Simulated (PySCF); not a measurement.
**Calculated NMR parameters of Cc1cccc([SiH3])p1**

| Quantity | Value |
| --- | --- |
| Formula | C6H9PSi |
| SMILES | Cc1cccc([SiH3])p1 |
| InChI | InChI=1S/C6H9PSi/c1-5-3-2-4-6(8)7-5/h2-4H,1,8H3 |
| Point group of the computed structure | C1 |
| Carbon signals | 6 |
| Proton signals | 5 |

Molfile (atoms numbered from 1):
```
C6H9PSi
     RDKit          3D

 17 17  0  0  0  0  0  0  0  0999 V2000
   -2.7732    0.7845   -0.6352 C   0  0  0  0  0  0  0  0  0  0  0  0
   -1.4242    0.2157   -0.2934 C   0  0  0  0  0  0  0  0  0  0  0  0
   -1.3055   -1.1417   -0.0554 C   0  0  0  0  0  0  0  0  0  0  0  0
   -0.1148   -1.7725    0.2620 C   0  0  0  0  0  0  0  0  0  0  0  0
    1.0903   -1.0972    0.3724 C   0  0  0  0  0  0  0  0  0  0  0  0
    1.2465    0.2642    0.1840 C   0  0  0  0  0  0  0  0  0  0  0  0
    2.9460    1.0794    0.3688 Si  0  0  0  0  0  4  0  0  0  0  0  0
   -0.0793    1.3262   -0.2231 P   0  0  0  0  0  0  0  0  0  0  0  0
   -2.7121    1.8617   -0.7815 H   0  0  0  0  0  0  0  0  0  0  0  0
   -3.1577    0.3307   -1.5490 H   0  0  0  0  0  0  0  0  0  0  0  0
   -3.4867    0.5810    0.1635 H   0  0  0  0  0  0  0  0  0  0  0  0
   -2.2027   -1.7467   -0.1237 H   0  0  0  0  0  0  0  0  0  0  0  0
   -0.1266   -2.8409    0.4297 H   0  0  0  0  0  0  0  0  0  0  0  0
    1.9714   -1.6768    0.6228 H   0  0  0  0  0  0  0  0  0  0  0  0
    2.9264    1.9811    1.5237 H   0  0  0  0  0  0  0  0  0  0  0  0
    3.2510    1.8375   -0.8463 H   0  0  0  0  0  0  0  0  0  0  0  0
    3.9443    0.0258    0.5707 H   0  0  0  0  0  0  0  0  0  0  0  0
  1  2  1  0
  2  3  1  0
  3  4  2  0
  4  5  1  0
  5  6  2  0
  6  7  1  0
  6  8  1  0
  8  2  2  0
  1  9  1  0
  1 10  1  0
  1 11  1  0
  3 12  1  0
  4 13  1  0
  5 14  1  0
  7 15  1  0
  7 16  1  0
  7 17  1  0
M  END
```

Theoretical values (PySCF 2.14): shielding tensors at PBE0/pcSseg-1 (GIAO), GFN2-xTB geometry. One conformer, no solvent, non-relativistic, rapidly exchanging positions averaged.

Shifts are taken against calculated references (same method and geometry level): $^{1}$H and $^{13}$C and $^{29}$Si vs TMS; $^{31}$P against H3PO4.

| carbon | δC, type | δH (multiplicity) | HMBC from (2–3 bonds) | span of the C tensor (ppm) |
| --- | --- | --- | --- | --- |
| C1 | 27.7, CH3 | 2.93 (m) | H12 | 44 |
| C2 | 181.7, C | – | H12, H13, H9/H10/H11 | 349 |
| C3 | 139.3, CH | 8.04 (m) | H14, H13, H9/H10/H11 | 228 |
| C4 | 133.2, CH | 7.73 (m) | H14, H12 | 222 |
| C5 | 143.1, CH | 8.28 (m) | H12, H13, H15/H16/H17 | 243 |
| C6 | 171.4, C | – | H14, H13, H15/H16/H17 | 334 |

Other nuclei:
| atoms | nucleus | environment | δ (ppm) | σ (ppm) |
| --- | --- | --- | --- | --- |
| H15/H16/H17 | $^{1}$H | hydrogen on a silicon bonded to C | 4.76 | 26.96 |
| P8 | $^{31}$P | phosphorus bonded to 2 C, in a 6-membered ring | 262.3 | 56.0 |
| Si7 | $^{29}$Si | silicon bonded to C, 3 H | -63.3 | 412.5 |

δC 181.7, 171.4: substituted aromatic carbon. δC 143.1, 139.3, 133.2: aromatic CH. δC 27.7: methyl carbon on an aromatic ring; saturated and bonded to C and H only. δH 8.28, 8.04, 7.73: hydrogen on an aromatic CH; the ring current deshields protons in the ring plane. δH 2.93: hydrogen on a methyl carbon on an aromatic ring; benzylic-type position, deshielded by the ring.

Splittings by $^{31}$P in the carbon and heteronuclear signals aren't shown, as no couplings were computed. Shifts are as computed. Against solution values, carbons near 30 ppm lie about +3 ppm off and those near 130 ppm about +5 ppm. Of 1211 compounds with measured shifts, 218 miss one by over three times the rms of a fit or turn the order of signals round; such compounds aren't used in these exercises. Experimental scales use liquid or dissolved standards, which lie at an offset from isolated H3PO4. Multiplicities follow the n + 1 count of equivalent neighbours, as no J values were calculated; m marks all less simple cases, F and P coupling included.

Time and hardware: the PBE0/pcSseg-1 NMR shielding run behind this (17 atoms in its input) took 80 s (wall time) on one thread (processor not recorded).
